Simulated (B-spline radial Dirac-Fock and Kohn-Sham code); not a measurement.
**Compton profile of U⁴⁷⁺**

System: the U⁴⁷⁺ ion, configuration [Kr] 4d9.

Model: the impulse approximation on relativistic Hartree-Fock (Dirac-Fock) wave functions, averaged over the configuration. Program: a B-spline atomic structure program. pz is in atomic units of momentum; subshell profiles are per electron, for a selection of subshells; open shells are spread over both j values by their weights.

```tsv
pz	J total	J 2p3/2	J 3d5/2	J 4p3/2	J 4d5/2
4.1	1.557	0.0152	0.0248	0.0557	0.0505
5.9	1.299	0.0152	0.0247	0.0344	0.0436
8.5	0.9181	0.0150	0.0239	0.0119	0.0253
12	0.5919	0.0145	0.0213	0.00667	0.00724
18	0.3381	0.0128	0.0134	0.00374	0.00295
26	0.1698	0.00930	0.00504	0.000611	0.00192
37	0.07328	0.00487	0.00107	0.000455	0.000475
54	0.02634	0.00149	0.000110	0.000189	4.92e-05
78	0.009446	0.000286	7.51e-06	3.59e-05	3.28e-06
110	0.003492	4.41e-05	< 1e-6	5.17e-06	< 1e-6
```

Q: What is the peak value J(0), and which subshell contributes most to it?

A: J(0) = 1.814. The 4d5/2 subshell gives the largest part, 16 %.

Mean momentum ⟨p⟩ by subshell (a.u.): 1s1/2 111, 2s1/2 39.6, 2p1/2 51.3, 2p3/2 41.3, 3s1/2 19.8, 3p1/2 23.6, 3p3/2 20.6, 3d3/2 24.7, 3d5/2 23.8, 4s1/2 11.7, 4p1/2 13.1, 4p3/2 12.0, 4d3/2 13.6, 4d5/2 13.3.

Values without a named source are computed, but for edge energies of neutral atoms, which are taken from tables.
